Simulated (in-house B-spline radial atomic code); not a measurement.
Whole-atom quantities along the 80-electron series, configuration [Xe] 4f14 5d10 5f1 6s1. Computed with a radial B-spline atomic code at the basis-set limit: non-relativistic Hartree-Fock, average of the configuration, point nuclei.

For ions that NIST doesn't list, the configuration is carried over from the isoelectronic series.

This level leaves out relativity, spin-orbit splitting included, which matters for heavy ions.

```tsv
ion	Z	E/Z² (Eh)	Σ<r²> (bohr²)	n(0)/Z³ (bohr⁻³)	Lamb diamagnetic shielding (ppm)	repulsion over attraction
Lr23+	103	-3.1456	13.616	0.72462	13356.7	0.13883
Rf24+	104	-3.1554	13.114	0.72487	13513.4	0.13788
Db25+	105	-3.1651	12.643	0.72511	13670	0.13694
Sg26+	106	-3.1746	12.198	0.72535	13826.6	0.136
Bh27+	107	-3.1839	11.779	0.72558	13983.2	0.13507
Hs28+	108	-3.1931	11.382	0.72581	14139.7	0.13415
Mt29+	109	-3.2022	11.007	0.72604	14296.3	0.13324
Ds30+	110	-3.2112	10.651	0.72626	14452.8	0.13234
Rg31+	111	-3.2201	10.313	0.72649	14609.2	0.13144
```

Problem. With what power of Z does the column «Σ<r²> (bohr²)» change over this range?

Solution. A fit of the logarithm of its size against log Z from Z = 103 to 111 has slope -3.71. Unscreened non-relativistic hydrogenic orbitals would give -2.

Time and hardware: 9 timed runs behind this took 0.08 to 0.14 s of wall time each (median 0.13 s), on one thread (processor not recorded).
